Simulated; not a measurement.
Values are calculated unless marked as measured or tabulated.
Q: Coulomb parameter of the 5f shell of neutral californium in the model configuration [Rn] 5f8.5 6d1.5 7s2, as a second difference U = [E(n + 0.25) + E(n - 0.25) - 2 E(n)] / (0.25)^2 with all orbitals relaxed. "Bare": the charge of the atom changes with n. "Screened": the 6d shell takes up the change at fixed total charge, which measures U(5f,5f) + U(6d,6d) - 2 U(5f,6d). Level of theory: scalar-relativistic Kohn-Sham, r2SCAN, spin-unpolarised, spherical densities, finite nucleus; meta-GGA in the generalised Kohn-Sham scheme; Fermi nuclear charge, rms radius 5.84 fm (estimated from 0.836 A^(1/3) + 0.57 fm) (a radial shooting solver on a logarithmic mesh with Libxc functionals). Estimate both.

A: U(bare) = 11.082 eV, U(screened by 6d) = 3.233 eV, against the Slater integral F0(5f,5f) = 22.159 eV with frozen orbitals. The step up makes a negative ion, whose loosely bound charge lowers the bare value.

Run times: 5 timed runs behind this took 0.18 to 0.22 s of wall time each (median 0.21 s), on one thread (processor not recorded).
